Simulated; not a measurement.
Species: the silver ion Ag+. Configuration: [Kr] 4d10 (the NIST ground configuration).

Method: scalar-relativistic Kohn-Sham, PBEsol, spin-unpolarised, spherical densities, point nucleus; computed with a radial shooting solver on a logarithmic mesh with Libxc functionals.

Energy parts (hartree):
part                        energy
total                  -5313.21894
kinetic                 5519.49610
electron-nucleus      -12832.29239
Hartree                 2145.93422
exchange-correlation    -146.35687

Orbitals (lengths in bohr, moments of r in powers of bohr; <r^-3> diverges for s and p1/2; r(90%) holds 90 % of the orbital's charge):
orbital  occ.  eigenvalue (hartree)     <r^2>  r(90%)  <r^-3>      <r^4>
1s          2             -930.6576  0.001309  0.0558       -  4.457e-06
2s          2             -137.2868   0.02148   0.209       -  0.0007925
2p          6             -123.1954   0.01692   0.192    3776  0.0005681
3s          2             -25.40264    0.1556   0.543       -    0.03710
3p          6             -20.77508    0.1571   0.554   674.7    0.03970
3d         10             -13.47176    0.1426   0.547   92.19    0.03809
4s          2              -3.79195    0.9442    1.33       -      1.348
4p          6              -2.45351     1.152    1.48   111.3      2.113
4d         10              -0.57487     2.355    2.24   8.578      11.69

The highest occupied level is 4d at -15.643 eV. The density falls to 0.001 e/bohr^3 at r = 3.58 bohr. Summed over all electrons, <r^2> = 35.17 bohr^2, which gives a Langevin (diamagnetic) susceptibility term of -27.9 x 10^-6 cm^3/mol.

Timing: the calculation behind this took 0.13 s (wall time) on one thread (processor not recorded).
